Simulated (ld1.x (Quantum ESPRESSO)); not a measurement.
Varying the PAW potential for Es

Base potential:

```
Element                 : einsteinium
Generator               : ld1.x (Quantum ESPRESSO) 7.5
Type                    : PAW
Functional              : LDA (PZ)
Relativity              : fully relativistic
Frozen core             : [Xe] 4f14 5d10
Valence charge          : 21
Reference configuration : 5f10 6s2 6p6 6d0 7s0 7p0 (charge +3)
Partial waves           : 6s (bound): rcut 1.80, rcutus 2.05 bohr; 7s (bound, empty): rcut 1.80, rcutus 2.05 bohr; 6p (bound): rcut 2.25, rcutus 2.70 bohr; 7p (bound, empty): rcut 2.25, rcutus 2.70 bohr; 6d (bound, empty): rcut 2.25, rcutus 2.60 bohr; 6d channel at -0.5 Ry: rcut 2.25, rcutus 2.60 bohr; 5f (bound): rcut 0.85, rcutus 0.95 bohr; 5f channel at -2.2 Ry: rcut 0.85, rcutus 0.95 bohr
Local potential         : all-electron potential smoothed inside 1.95 bohr (lloc = -1)
Core correction         : Bessel-smoothed model core, default radius (core density twice the valence density)
Augmentation charge     : BESSEL, radius 0.80 bohr
```

Open shells are filled in proportion to 2j + 1 (rel_dist='average').

Cutoffs, loose and tight: the cutoffs (Ry, on a coarse ladder) from which the occupation-weighted sum of valence levels, in a spherical-Bessel basis at the reference potential, stays within 10 and 1 mRy of its value at 400 Ry. They do not see the model core or the augmentation charge, which bear on the density cutoff. Test errors are all-electron minus pseudo excitation energies from the reference, over the configurations 5f11 6s2 6p6 6d0 7s2 7p0; 5f11 6s2 6p6 6d0 7s1 7p0; 5f11 6s2 6p6 6d0 7s0 7p0; 5f9 6s2 6p6 6d0 7s0 7p0; 5f11 6s2 6p6 6d0 7s0 7p2; 5f10 6s2 6p6 6d1 7s2 7p0; 5f11 6s1 6p6 6d0 7s2 7p0. A dash means not determined; rows that change the core or the reference have their own tests. The largest error is taken over the tests solved by every variant that gives reliable tests at all: 5f11 6s2 6p6 6d0 7s0 7p0; 5f11 6s2 6p6 6d0 7s1 7p0; 5f11 6s2 6p6 6d0 7s2 7p0.

Cutoffs are not given where the Bessel-basis levels miss the radial ones by over 6 mRy, ghosts where they miss by over 20 mRy; a channel whose overlap is not positive is not tested.

| change | outcome | bound ghosts | largest test error (meV) |
| --- | --- | --- | --- |
| base | generated | not determined | +224 |
| waves 6s (bound): rcut 1.26, rcutus 1.34 bohr; 7s (bound): rcut 1.26, rcutus 1.34 bohr | generated | not determined | +101 |
| waves 6s (bound): rcut 1.46, rcutus 1.54 bohr; 7s (bound): rcut 1.46, rcutus 1.54 bohr | generated | not determined | +218 |
| waves 6s (bound): rcut 1.80, rcutus 1.92 bohr; 7s (bound): rcut 1.80, rcutus 1.92 bohr | generated | not determined | test run stopped at test 1 of 7 (negative rho) |
| waves 6s (bound): rcut 1.80, rcutus 2.08 bohr; 7s (bound): rcut 1.80, rcutus 2.08 bohr | generated | not determined | +224 |
| waves 6s (bound): rcut 1.80, rcutus 2.32 bohr; 7s (bound): rcut 1.80, rcutus 2.32 bohr | generated | not determined | +225 |
| waves 6s (bound): rcut 1.80, rcutus 2.48 bohr; 7s (bound): rcut 1.80, rcutus 2.48 bohr | generated | not determined | test run stopped at test 1 of 7 (negative rho) |
| waves 6s (bound): rcut 1.80, rcutus 2.70 bohr; 7s (bound): rcut 1.80, rcutus 2.70 bohr | generated | not determined | test run stopped at test 1 of 7 (negative rho) |
| waves 6s (bound): rcut 1.80, rcutus 2.94 bohr; 7s (bound): rcut 1.80, rcutus 2.94 bohr | generated | not determined | test run stopped at test 1 of 7 (negative rho) |
| waves 6s (bound): rcut 1.80, rcutus 3.12 bohr; 7s (bound): rcut 1.80, rcutus 3.12 bohr | generated | not determined | test run stopped at test 1 of 7 (negative rho) |

Task: What comes out with this change to the base: waves 6s (bound): rcut 1.68, rcutus 1.78 bohr; 7s (bound): rcut 1.68, rcutus 1.78 bohr?

Result: outcome: failed: new_paw_hamiltonian: negative rho. Cause: the spherical valence density built from the smooth waves and the augmentation charge turned negative at some radius.

Reading the sweep of the s radius (base included, trends over the rows without a ghost): The generation fails at 1.78 bohr.

Cost: 11 timed runs behind this (1 unconverged or failed) lasted 0.3 to 4 s of wall time each (median 2.9 s), on one thread (processor not recorded).
